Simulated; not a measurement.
Input (RI-MP2/def2-TZVPPD):
A basis named .json is the Basis Set Exchange file of that set.

Input:
```yaml
crystal:
  periodic: [false, false, false]
  atoms:
    - {symbol: Re, position_ang: [0.12185452, -0.16181673, 0.12575074]}
    - {symbol: O, position_ang: [1.71750234, -0.52288716, -0.35615445]}
    - {symbol: O, position_ang: [-0.64952823, -0.89532923, 1.45827635]}
    - {symbol: Cl, position_ang: [-1.04016951, 1.38129327, -1.07342826]}
basis:
  gaussian:
    orbitals: def2-TZVPPD.json
    fitting: {mean_field: def2-universal-jkfit, correlation: def2-TZVPPD-RIFIT.json}
total_charge: -1
magnetization: {spin_polarized: true, initial_magnetization: 1}
correlation: {method: mp2, electrons: outside_noble_gas}
```

Output:

```
Functional definition: HF
integrals: 0.16 GiB planned
509 factors; integrals over basis functions are off by at most 1.4e0 eV
516 factors; integrals over basis functions are off by at most 1.7e0 eV
mean field: 0.62 GiB planned
mean field evaluation 1: about -18685.8521 eV, gradient 4.2e1 eV
mean field evaluation 2: about -18679.2981 eV, gradient 6.4e1 eV
mean field evaluation 4: about -18693.1996 eV, gradient 1.9e0 eV
mean field evaluation 8: about -18693.2694 eV, gradient 1.6e-2 eV
mean field evaluation 16: about -18693.0886 eV, gradient 1.1e0 eV
mean field evaluation 32: about -18692.9722 eV, gradient 2.0e0 eV
mean field evaluation 64: about -18692.7243 eV, gradient 9.3e0 eV
mean field -18693.26942517 eV, -686.9649806220 hartree, gradient 2.5e-6 eV, S^2 0.767355; 11 other end points of the search recorded, 0 dependent functions left out
11 core orbitals not correlated
reference -18693.26942517 eV, -686.9649806220 hartree; 14, 13 occupied and 165, 166 virtual orbitals, 516 factors
second order -26.57031388 eV of doubles, -0.00000000 eV of singles
Total energy: -18719.83973905 eV, -687.9414216471 hartree
```

This state (charge -1, doublet) is run at the relaxed geometry of the species with charge 0 and multiplicity 3.
